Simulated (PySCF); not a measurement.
Several compounds and their computed core spectra got separated.

Computed, not measured: PySCF, delta-SCF UKS SCAN, pcX-2 on the ionised atom, pcseg-1 elsewhere, spin-free X2C. Geometries: PBE0-D3(BJ)/def2-SVP; isolated species, one conformer each.

Line lists (1s up to Mg, 2p3/2 beyond, nothing for As or Se; areas count atoms within a level, one atom standing for each set equivalent by bonding):
1. B 1s: 194.01 eV; C 1s: 290.76 (area 1), 291.59 (area 1) eV; O 1s: 537.61 eV
2. B 1s: 194.45 eV; C 1s: 288.96 (area 1), 289.29 (area 1), 291.15 (area 1) eV
3. C 1s: 294.93 (area 1), 295.61 (area 1), 295.83 (area 2), 295.90 (area 2) eV; N 1s: 409.76 eV; P 2p3/2: 142.95 eV
4. C 1s: 296.23 (area 2), 296.50 (area 1), 297.80 (area 1) eV; F 1s: 696.91 eV

Structures:
A. `CC#C[BH2-][AsH3+]`
B. `C[Se+](C)CCF`
C. `CC[P+]1(N(C)C)C=C1`
D. `COC[BH2-][AsH3+]`

**Question.** Match each list to its structure.

**Answer.** 
- 1 = D: no other candidate has this set of levels. B 1s: 194.01 four-coordinate boron; C 1s: 290.76 sp3 carbon bound to oxygen, 291.59 methoxy carbon; O 1s: 537.61 ether oxygen.
- 2 = A: no other candidate has this set of levels. B 1s: 194.45 four-coordinate boron; C 1s: 288.96 alkyne carbon, 289.29 alkyne carbon, 291.15 propargylic carbon.
- 3 = C: no other candidate has this set of levels. C 1s: 294.93 methyl carbon, 295.61 sp3 carbon bound to phosphorus, 295.83 alkene CH carbon (×2), 295.90 N-methyl carbon (×2); N 1s: 409.76 nitrogen bonded to 2 C and P; P 2p3/2: 142.95 phosphorus bonded to 3 C and N.
- 4 = B: no other candidate has this set of levels. C 1s: 296.23 sp3 carbon bound to selenium (×2), 296.50 sp3 carbon bound to selenium, 297.80 sp3 C–F carbon; F 1s: 696.91 alkyl fluorine.

Spin–orbit coupling isn't in the SCF: each 2p doublet comes from a relaxed spin-free hole plus a matrix of the shell (mean-field spin–orbit coupling and the ground-state 2p splitting), with 2p3/2 averaged over its two sublevels.

Cost: 4 timed runs behind this (inputs of 13 to 21 atoms) took 31 s to 2.5 min of wall time each, on one thread of Arm Neoverse V1 or Arm Neoverse V2 (where recorded). Some hosts were shared with other jobs.
